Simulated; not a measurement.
Results of a calculation; reference values are marked as such.
Ga21+, configuration [Ne].

Level of theory: scalar-relativistic Kohn-Sham, XLYP, spin-polarised, spherical densities, point nucleus (a radial shooting solver on a logarithmic mesh with Libxc functionals).

Energy parts (eV):
part                      energy
total                 -45845.348
kinetic                46737.707
electron-nucleus      -99182.614
Hartree                 7967.212
exchange-correlation   -1367.652

Orbitals (lengths in bohr, moments of r in powers of bohr; <r^-3> diverges for s and p1/2):
orbital  occ.  eigenvalue (eV)      <r>  <r^-3>
1s          2        -11137.08  0.04856       -
2s          2        -2115.493   0.2138       -
2p          6        -1961.130   0.1864   925.8

The highest occupied level is 2p at -1961.1 eV. Summed over all electrons, <r^2> = 0.3678 bohr^2, which gives a Langevin (diamagnetic) susceptibility term of -0.291 x 10^-6 cm^3/mol. The density falls to 0.001 e/bohr^3 at r = 0.74 bohr. For comparison, the ionisation energy in NIST's Atomic Spectra Database is 2010 eV (semi-empirical). In exact Kohn-Sham theory the highest level is minus the ionisation energy, but local and semilocal functionals leave it too shallow, through self-interaction and a potential that decays too fast; potentials with the right tail come closer.

Run time: the calculation behind this needed 0.12 s on one thread (processor not recorded).
